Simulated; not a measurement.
Effect of the nuclear size on the seaborgium ion Sg7+, [Rn] 5f13. All-electron calculation, Dirac Kohn-Sham, relativistic LDA (MacDonald-Vosko exchange, VWN5 correlation), spin-unpolarised, spherical densities, finite nucleus; open shells are shared between the two j in proportion to 2j + 1; Fermi nuclear charge, rms radius 5.97 fm. Program: a radial shooting solver on a logarithmic mesh with Libxc functionals. The rms radius is varied about that value; shifts are against it.

rms radius (fm)	total energy shift (eV)	density at nucleus (e/bohr^3)	1s1/2 shift (meV)	2s1/2 shift (meV)	5p1/2 shift (meV)	6s1/2 shift (meV)	6p1/2 shift (meV)	5f7/2 shift (meV)	7s1/2 (empty) shift (meV)
4.7852	-528	2.397e+07	-192000	-38000	-94.7	-169	-16.5	17.2	-43.6
5.5131	-205	2.14e+07	-74900	-14800	-37.0	-65.9	-6.45	6.68	-16.9
5.9666	0	2.009e+07	0.000	0.000	0.000	0.000	0.000	0.000	0.000
6.2172	115	1.944e+07	41900	8270	20.8	36.8	3.62	-3.74	9.47
6.7303	353	1.824e+07	129000	25400	64.0	113	11.2	-11.5	29.1

Slopes of the eigenvalues against <r^2> in GHz/fm^2, as finite differences over the two radii next to the reference (eigenvalue slopes, not the field-shift constants of lines): 1s1/2 3420000, 2s1/2 676000, 5p1/2 1690, 6s1/2 3010, 6p1/2 295, 5f7/2 -305, 7s1/2 (empty) 774.

Timing: 5 timed runs behind this took 0.27 s of wall time each, on one thread (processor not recorded).
